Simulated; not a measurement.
Species: Pa3+. Configuration: [Rn] 7p2 (not the ground configuration). Method: scalar-relativistic Kohn-Sham, PBEsol, spin-unpolarised, spherical densities, finite nucleus; Fermi nuclear charge, rms radius 5.6995 fm; computed with a radial shooting solver on a logarithmic mesh with Libxc functionals.

X-ray form factor f0, the Fourier transform of the density (f0(0) = 88):

| sin(theta)/lambda (1/angstrom) | f0 (electrons) |
|---|---|
| 0.05 | 86.694 |
| 0.1 | 83.485 |
| 0.15 | 79.592 |
| 0.2 | 75.620 |
| 0.25 | 71.663 |
| 0.3 | 67.783 |
| 0.4 | 60.722 |
| 0.5 | 54.816 |
| 0.6 | 49.751 |
| 0.8 | 41.330 |
| 1 | 34.849 |
| 1.25 | 28.669 |
| 1.5 | 23.819 |
| 2 | 17.329 |

Time and hardware: the calculation behind this needed 0.15 s of wall time on one thread (processor not recorded).
